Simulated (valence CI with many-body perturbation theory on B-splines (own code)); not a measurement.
Values are calculated unless marked as measured or tabulated.
# Energy levels of Pa⁷⁸⁺

Method: valence CI with perturbative core correlation (CI+MBPT): three valence electrons over a frozen Dirac-Fock core [Ne], a basis of 11 s, 11 p, 10 d, 8 f, 5 g, 2 h functions for each j, with the one-electron correlation potential Σ1, the two-electron term Σ2, the three-electron term Σ3, Breit, model QED; selected CI, second order for the rest, scaled by the run's own slope (own B-spline code, finite nucleus).

No measured spectrum was set against this ion. As an estimate, large intervals hold to a few tenths of a per cent, small ones and those within an open d or f shell to about a per cent.

Levels 1 to 45 of 156, with energies above the lowest level, (3s^2 3p1/2) J=1/2. "Leading %" is the weight of the configuration and term that name the level; weights of strongly mixed levels are sums over their largest components and can fall short. In the jj column 3d3/2^4 stands for four electrons in 3d with j = 3/2.

| No. | Configuration | Term | J | E (× 10³ cm⁻¹) | Leading % | g | Second component | Leading jj |
| --- | --- | --- | --- | --- | --- | --- | --- | --- |
| 1 | 3s²3p | ²P° | 1/2 | 0.00 | 100 | 0.635 |  | 3s^2 3p1/2 (100 %) |
| 2 | 3s3p² | ⁴P | 1/2 | 1921.8 | 48 | 2.031 | 32 % 3s3p² ²S | 3s 3p1/2^2 (100 %) |
| 3 | 3s²3p | ²P° | 3/2 | 8053.7 | 99 | 1.312 |  | 3s^2 3p3/2 (99 %) |
| 4 | 3s3p² | ⁴P | 3/2 | 9637.8 | 86 | 1.597 | 10 % 3s3p² ²D | 3s 3p1/2 3p3/2 (99 %) |
| 5 | 3s3p² | ²D | 5/2 | 9835.9 | 64 | 1.316 | 35 % 3s3p² ⁴P | 3s 3p1/2 3p3/2 (99 %) |
| 6 | 3s3p² | ²D | 3/2 | 10018 | 40 | 0.966 | 28 % 3s3p² ²P | 3s 3p1/2 3p3/2 (72 %) |
| 7 | 3s3p² | ²P | 1/2 | 10156 | 68 | 1.288 | 32 % 3s3p² ⁴P | 3s 3p1/2 3p3/2 (100 %) |
| 8 | 3s²3d | ²D | 3/2 | 10551 | 71 | 0.835 | 18 % 3s3p² ²D | 3s^2 3d3/2 (71 %) |
| 9 | 3s3p3d | ⁴F° | 3/2 | 11818 | 57 | 0.686 | 13 % 3s3p3d ²D° | 3s 3p1/2 3d3/2 (84 %) |
| 10 | 3p³ | ²P° | 3/2 | 11991 | 30 | 1.082 | 19 % 3s3p3d ⁴F° | 3p1/2^2 3p3/2 (61 %) |
| 11 | 3s3p3d | ⁴F° | 5/2 | 12042 | 38 | 1.000 | 36 % 3s3p3d ²F° | 3s 3p1/2 3d3/2 (100 %) |
| 12 | 3s²3d | ²D | 5/2 | 12135 | 98 | 1.182 |  | 3s^2 3d5/2 (98 %) |
| 13 | 3s3p3d | ⁴D° | 1/2 | 12336 | 54 | 0.411 | 40 % 3s3p3d ²P° | 3s 3p1/2 3d3/2 (100 %) |
| 14 | 3s3p3d | ⁴D° | 3/2 | 12454 | 25 | 1.258 | 22 % 3s3p3d ²P° | 3s 3p1/2 3d3/2 (78 %) |
| 15 | 3s3p3d | ⁴P° | 5/2 | 13758 | 38 | 1.342 | 32 % 3s3p3d ⁴D° | 3s 3p1/2 3d5/2 (100 %) |
| 16 | 3s3p3d | ²F° | 7/2 | 13923 | 39 | 1.221 | 38 % 3s3p3d ⁴F° | 3s 3p1/2 3d5/2 (100 %) |
| 17 | 3s3p3d | ²F° | 5/2 | 14028 | 50 | 1.027 | 24 % 3s3p3d ²D° | 3s 3p1/2 3d5/2 (99 %) |
| 18 | 3s3p3d | ²P° | 3/2 | 14063 | 39 | 1.112 | 32 % 3s3p3d ²D° | 3s 3p1/2 3d5/2 (97 %) |
| 19 | 3p²3d | ²D | 3/2 | 14156 | 43 | 0.772 | 32 % 3p²3d ⁴F | 3p1/2^2 3d3/2 (99 %) |
| 20 | 3p²3d | ²D | 5/2 | 16049 | 36 | 1.182 | 19 % 3p²3d ⁴D | 3p1/2^2 3d5/2 (99 %) |
| 21 | 3s3p² | ⁴P | 5/2 | 17805 | 64 | 1.434 | 36 % 3s3p² ²D | 3s 3p3/2^2 (100 %) |
| 22 | 3s3p² | ²S | 1/2 | 18205 | 67 | 1.942 | 20 % 3s3p² ⁴P | 3s 3p3/2^2 (99 %) |
| 23 | 3s3p² | ²P | 3/2 | 18280 | 58 | 1.182 | 32 % 3s3p² ²D | 3s 3p3/2^2 (99 %) |
| 24 | 3p³ | ²D° | 5/2 | 19841 | 53 | 1.186 | 17 % 3s3p3d ²D° | 3p1/2 3p3/2^2 (53 %) |
| 25 | 3p³ | ⁴S° | 3/2 | 19931 | 45 | 1.422 | 38 % 3p³ ²D° | 3p1/2 3p3/2^2 (83 %) |
| 26 | 3s3p3d | ⁴P° | 1/2 | 20084 | 53 | 1.680 | 33 % 3p³ ²P° | 3s 3p3/2 3d3/2 (67 %) |
| 27 | 3s3p3d | ⁴D° | 3/2 | 20106 | 41 | 1.246 | 28 % 3s3p3d ⁴P° | 3s 3p3/2 3d3/2 (90 %) |
| 28 | 3p³ | ²P° | 1/2 | 20145 | 45 | 1.111 | 29 % 3s3p3d ⁴P° | 3s 3p3/2 3d3/2 (54 %) |
| 29 | 3s3p3d | ²F° | 7/2 | 20175 | 45 | 1.196 | 42 % 3s3p3d ⁴F° | 3s 3p3/2 3d3/2 (98 %) |
| 30 | 3p³ | ²D° | 5/2 | 20195 | 30 | 1.155 | 26 % 3s3p3d ⁴D° | 3s 3p3/2 3d3/2 (68 %) |
| 31 | 3s3p3d | ²D° | 3/2 | 20498 | 57 | 0.996 | 17 % 3s3p3d ⁴P° | 3s 3p3/2 3d3/2 (92 %) |
| 32 | 3s3p3d | ²F° | 5/2 | 20611 | 58 | 0.982 | 14 % 3p³ ²D° | 3s 3p3/2 3d3/2 (85 %) |
| 33 | 3s3p3d | ²P° | 1/2 | 20692 | 55 | 0.614 | 20 % 3p³ ²P° | 3s 3p3/2 3d3/2 (78 %) |
| 34 | 3s3p3d | ⁴F° | 9/2 | 21597 | 100 | 1.312 |  | 3s 3p3/2 3d5/2 (100 %) |
| 35 | 3s3p3d | ²D° | 5/2 | 21828 | 45 | 1.336 | 39 % 3s3p3d ⁴P° | 3s 3p3/2 3d5/2 (99 %) |
| 36 | 3s3p3d | ⁴D° | 7/2 | 21907 | 45 | 1.261 | 44 % 3s3p3d ²F° | 3s 3p3/2 3d5/2 (99 %) |
| 37 | 3p²3d | ²F | 5/2 | 21911 | 46 | 0.944 | 34 % 3p²3d ⁴F | 3p1/2 3p3/2 3d3/2 (89 %) |
| 38 | 3s3p3d | ²D° | 3/2 | 21956 | 44 | 1.128 | 36 % 3s3p3d ²P° | 3s 3p3/2 3d5/2 (98 %) |
| 39 | 3p²3d | ⁴F | 3/2 | 22004 | 41 | 0.878 | 25 % 3p²3d ⁴D | 3p1/2 3p3/2 3d3/2 (98 %) |
| 40 | 3p²3d | ⁴D | 1/2 | 22036 | 80 | 0.168 | 16 % 3p²3d ²P | 3p1/2 3p3/2 3d3/2 (100 %) |
| 41 | 3p²3d | ²G | 7/2 | 22091 | 56 | 0.998 | 25 % 3p²3d ²F | 3p1/2 3p3/2 3d3/2 (98 %) |
| 42 | 3s3p3d | ²F° | 7/2 | 22125 | 70 | 1.187 | 19 % 3s3p3d ⁴D° | 3s 3p3/2 3d5/2 (100 %) |
| 43 | 3s3p3d | ²P° | 1/2 | 22202 | 83 | 0.738 | 8 % 3s3p3d ⁴D° | 3s 3p3/2 3d5/2 (98 %) |
| 44 | 3s3d² | ⁴F | 3/2 | 22306 | 24 | 0.937 | 23 % 3p²3d ²D | 3p1/2 3p3/2 3d3/2 (62 %) |
| 45 | 3p²3d | ²D | 5/2 | 22326 | 26 | 1.098 | 23 % 3p²3d ⁴F | 3p1/2 3p3/2 3d3/2 (79 %) |

The ionisation energy to 3s² ¹S0 of the next ion comes out as 11285 eV (NIST: 11290 ± 120 eV (theoretical)). All 156 levels together are meant to be complete up to 44518 × 10³ cm⁻¹.

The calculation behind this took 64 s of wall time on one thread of Arm Neoverse V1. The host was shared, so the time is rough.
